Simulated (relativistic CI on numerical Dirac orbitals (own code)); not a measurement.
Slater and spin-orbit integrals, Bh98+

These numbers are calculated, not measured: Dirac-Coulomb-Breit CI, orbitals from a KLI potential per configuration, model QED (radiative potential, 1s self-energy scaled to tabulated hydrogen-like ionisation energies), unscaled Slater integrals (own radial code, finite nucleus).

Slater integrals F^k, G^k are unscaled and averaged over j, outside the closed core 1s2; ζ comes from projecting the Hamiltonian with its Breit term on Σ l·s of the shell.

- 2s2 2p5: ζ(2p) = 4.6006e+07 cm⁻¹; <r>(2p) = 0.04191, <r^2>(2p) = 0.002206 (bohr units).
- 2s2 2p4 3s: F^2(2p,2p) = 2.1398e+06, ζ(2p) = 4.6367e+07, G^1(2p,3s) = 260650 cm⁻¹; <r>(2p) = 0.04175, <r^2>(2p) = 0.002189, <r>(3s) = 0.1068, <r^2>(3s) = 0.0132 (bohr units).
- 2s2 2p4 3p: F^2(2p,2p) = 2.1391e+06, ζ(2p) = 4.6376e+07, F^2(2p,3p) = 641080, G^0(2p,3p) = 290190, G^2(2p,3p) = 289760, ζ(3p) = 1.3236e+07 cm⁻¹; <r>(2p) = 0.04176, <r^2>(2p) = 0.002191, <r>(3p) = 0.1099, <r^2>(3p) = 0.01421 (bohr units).

Averages of the first 10 configurations, taken without configuration mixing, which lowers the lowest level and can move excited configurations by several eV; other configurations of the list can lie among them:

| Configuration | Parity | States | Average energy above the lowest level (eV) |
| --- | --- | --- | --- |
| 2s2 2p5 | odd | 6 | 2853.0 |
| 2s 2p6 | even | 2 | 9423.4 |
| 2s2 2p4 3s | even | 30 | 22901.2 |
| 2s2 2p4 3p | odd | 90 | 24791.4 |
| 2s2 2p4 3d | even | 150 | 26133.5 |
| 2p6 3s | even | 2 | 36075.7 |
| 2p6 3p | odd | 6 | 37940.0 |
| 2s 2p5 3s | odd | 24 | 29435.4 |
| 2p6 3d | even | 10 | 39285.2 |
| 2s 2p5 3p | even | 72 | 31312.6 |

Timing: the calculation behind this took 0.6 s of wall time on one thread (processor not recorded).
